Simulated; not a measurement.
Values are calculated unless marked as measured or tabulated.
Sg, 106 electrons, occupied as [Rn] 5f14 6d4 7s2. Level of theory: scalar-relativistic Kohn-Sham, MS2 meta-GGA, spin-unpolarised, spherical densities, finite nucleus; meta-GGA in the generalised Kohn-Sham scheme; Fermi nuclear charge, rms radius 5.97 fm (estimated from 0.836 A^(1/3) + 0.57 fm) (a radial shooting solver on a logarithmic mesh with Libxc functionals).

Unscreened Slater integrals over Kohn-Sham orbitals (hartree).

integral,value
"F0(6d,6d)",0.38815
"F2(6d,6d)",0.19702
"F4(6d,6d)",0.12829
"F0(6d,7s)",0.33208
"G2(6d,7s)",0.13050
"F0(6d,5f)",0.50343
"F2(6d,5f)",0.13512
"F4(6d,5f)",0.065408
"G1(6d,5f)",0.053738
"G3(6d,5f)",0.044077
"G5(6d,5f)",0.034322
"F0(6d,6p)",0.47189
"F2(6d,6p)",0.21127
"G1(6d,6p)",0.22510
"G3(6d,6p)",0.14001
"F0(7s,7s)",0.30182
"F0(7s,5f)",0.38787
"G3(7s,5f)",0.015907
"F0(7s,6p)",0.37239
"G1(7s,6p)",0.038873
"F0(5f,5f)",1.0509
"F2(5f,5f)",0.52870
"F4(5f,5f)",0.34898
"F6(5f,5f)",0.25786
"F0(5f,6p)",0.76455
"F2(5f,6p)",0.31502
"G2(5f,6p)",0.17328
"G4(5f,6p)",0.13291
"F0(6p,6p)",0.65564
"F2(6p,6p)",0.35866

Derived for the open shells (J is the average intra-shell exchange parameter used in DFT+U). 6d: Racah B = F2/49 - 5 F4/441 = 0.002566 hartree, C = 35 F4/441 = 0.01018 hartree, C/B = 3.97, F4/F2 = 0.651, J = (F2 + F4)/14 = 0.02324 hartree.

The run behind this took 0.16 s on one thread (processor not recorded).
